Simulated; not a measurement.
Charge is removed step by step from the 7s1/2 level of the bohrium ion Bh+, starting from [Rn] 5f14 6d4 7s2. All-electron calculation, Dirac Kohn-Sham, LDA (Slater exchange, Perdew-Wang correlation), spin-unpolarised, spherical densities, finite nucleus; open shells fill j = l - 1/2 first; Fermi nuclear charge, rms radius 5.97 fm (estimated from 0.836 A^(1/3) + 0.57 fm). Program: a radial shooting solver on a logarithmic mesh with Libxc functionals.

removed (e)  E - E(0) (eV)  eigenvalue (eV)  E minus straight line (eV)
0                    0.000          -14.893                       0.000
0.1                  1.527          -15.657                      -0.352
0.2                  3.132          -16.426                      -0.627
0.3                  4.813          -17.202                      -0.825
0.4                  6.572          -17.983                      -0.945
0.5                  8.410          -18.770                      -0.986
0.6                 10.326          -19.562                      -0.949
0.7                 12.322          -20.359                      -0.832
0.8                 14.398          -21.161                      -0.635
0.9                 16.555          -21.968                      -0.358
1                   18.792          -22.779                       0.000

Removing the whole electron costs 18.792 eV by Delta-SCF, against 14.893 eV from minus the eigenvalue at the starting occupation. Slater's transition state (half an electron removed) gives 18.770 eV. Integrating minus the eigenvalue over the occupation (Janak's theorem) gives 18.792 eV. The mean slope of the eigenvalue, de/dn, is 7.89 eV per electron. Ionisation energy of Bh+ in the NIST Atomic Spectra Database: 17.5 eV (semi-empirical).

Beside tabulated values, note that spin-unpolarised runs miss the spin-polarisation part of the exchange energy of open shells.

Run times: 11 timed runs behind this took 0.27 to 0.28 s of wall time each (median 0.28 s), on one thread (processor not recorded).
